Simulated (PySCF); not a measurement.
Intended: C$_{2}$H$_{7}$O$_{2}$ (SMILES OCC[OH2+]), charge +1, singlet, at a GFN2-xTB geometry, WB97X/6-31G run with PySCF.

PySCF was given this input:
```python
from pyscf import gto, scf, dft

mol = gto.M(
    atom='''
O     0.94252506   -0.38730969   -0.86405071
C     0.65499837    0.80417512   -0.13431585
C    -0.77264665    0.57361480    0.38757397
O    -0.82302888   -0.85937668    0.64821064
H     1.88719062   -0.47366135   -1.03570169
H     1.35686075    0.92709107    0.69543078
H     0.69795534    1.68283732   -0.78062733
H    -0.96521261    1.10967969    1.31661985
H    -1.51192339    0.84950994   -0.36536526
H    -0.03789511   -1.13539028   -0.01681437
H    -1.67705524   -1.25331484    0.39363000
''',
    basis='6-31g',
    charge=1,
    verbose=4,
)

mf = dft.RKS(mol)
mf0 = mf
mf = mf0.density_fit(auxbasis='def2-universal-jkfit')
mf0.xc = 'wb97x'
mf.kernel()
mf.analyze()
```

What the program printed (banner, timings and long lists left out):

```
PySCF version 2.14.0

[INPUT] verbose = 4
[INPUT] num. atoms = 11
[INPUT] num. electrons = 34
[INPUT] charge = 1
[INPUT] spin (= nelec alpha-beta = 2S) = 0
[INPUT] symmetry False subgroup None
[INPUT] Mole.unit = angstrom
[INPUT] Symbol           X                Y                Z      unit          X                Y                Z       unit  Magmom
[...]
nuclear repulsion = 145.637129775127
number of shells = 34
number of NR pGTOs = 116
number of NR cGTOs = 50
basis = 6-31g
ecp = {}

******** <class 'pyscf.df.df_jk.DFRKS'> ********
method = DFRKS
initial guess = minao
damping factor = 0
level_shift factor = 0
DIIS = <class 'pyscf.scf.diis.CDIIS'>
diis_start_cycle = 1
diis_space = 8
diis_damp = 0
SCF conv_tol = 1e-09
SCF conv_tol_grad = None
SCF max_cycles = 50
direct_scf = False
XC library pyscf.dft.libxc version 7.1.2
    S. Lehtola, C. Steigemann, M. J. T. Oliveira, and M. A. L. Marques,  SoftwareX 7, 1–5 (2018)
XC functionals = LDA,VWN
    P. A. M. Dirac,  Math. Proc. Cambridge Philos. Soc. 26, 376 (1930)
    F. Bloch,  Z. Phys. 57, 545 (1929)
    S. H. Vosko, L. Wilk, and M. Nusair,  Can. J. Phys. 58, 1200 (1980)
radial grids:
    Treutler-Ahlrichs [JCP 102, 346 (1995); DOI:10.1063/1.469408] (M4) radial grids

becke partition: Becke, JCP 88, 2547 (1988); DOI:10.1063/1.454033
pruning grids: <function nwchem_prune>
grids dens level: 3
symmetrized grids: False
atomic radii adjust function: <function treutler_atomic_radii_adjust>
small_rho_cutoff = 0
Set gradient conv threshold to 3.16228e-05
Initial guess from minao.
tot grids = 125056
init E= -229.322754447476
[...]
cycle= 1 E= -228.58681762836  delta_E= 0.736  |g|= 0.636  |ddm|= 2.77
[...]
cycle= 2 E= -228.42555064176  delta_E= 0.161  |g|= 1.13  |ddm|= 1.35
[...]
cycle= 3 E= -228.662015612559  delta_E= -0.236  |g|= 0.104  |ddm|= 0.976
[...]
cycle= 4 E= -228.664107738626  delta_E= -0.00209  |g|= 0.0481  |ddm|= 0.127
[...]
cycle= 5 E= -228.664535278896  delta_E= -0.000428  |g|= 0.0121  |ddm|= 0.0421
[...]
cycle= 6 E= -228.664564413198  delta_E= -2.91e-05  |g|= 0.00431  |ddm|= 0.0133
[...]
cycle= 7 E= -228.664569024983  delta_E= -4.61e-06  |g|= 0.00021  |ddm|= 0.00437
[...]
cycle= 8 E= -228.664569036736  delta_E= -1.18e-08  |g|= 9.35e-05  |ddm|= 0.000346
[...]
cycle= 9 E= -228.664569038855  delta_E= -2.12e-09  |g|= 2.24e-05  |ddm|= 9.97e-05
[...]
cycle= 10 E= -228.664569038977  delta_E= -1.22e-10  |g|= 2.17e-06  |ddm|= 2.12e-05
[...]
Extra cycle  E= -228.664569038978  delta_E= -3.98e-13  |g|= 3.62e-06  |ddm|= 6.06e-06
converged SCF energy = -228.664569038978
**** SCF Summaries ****
Total Energy =                        -228.664569038977589
Nuclear Repulsion Energy =             145.637129775127136
One-electron Energy =                 -593.831342930260462
Two-electron Energy =                  219.529644116155765
Two-electron Coulomb Energy =          248.034035632918801
DFT Exchange-Correlation Energy =      -28.504391516763036
HOMO-LUMO gap [eV] =                     6.508870830580940
**** MO energy ****
[...]
 ** Mulliken pop on meta-lowdin orthogonal AOs  **
 ** Mulliken pop  **
 ** Mulliken atomic charges  **
charge of    0O =     -0.43483
charge of    1C =     -0.06526
charge of    2C =     -0.06262
charge of    3O =     -0.28334
charge of    4H =      0.38388
charge of    5H =      0.15656
charge of    6H =      0.17605
charge of    7H =      0.19113
charge of    8H =      0.16959
charge of    9H =      0.36082
charge of   10H =      0.40802

WARN: System has nonzero charge 1; the dipole moment is origin-dependent.
Location of origin: [0. 0. 0.]

Dipole moment(X, Y, Z, Debye): -0.86903, -0.27972, -0.03292
```

Problem. Diagnose this run.

Solution. xc was set on the first object after density_fit() had made a second one. The run ends without an error, but with the wrong result: -228.66457 Eh against -230.43361 Eh for the correct input (1110.1 kcal/mol). Signs: functional in use LDA,VWN in place of wb97x. Mend: set xc ahead of density_fit().
```diff
 mf = dft.RKS(mol)
-mf0 = mf
-mf = mf0.density_fit(auxbasis='def2-universal-jkfit')
-mf0.xc = 'wb97x'
+mf.xc = 'wb97x'
 mf.kernel()
```
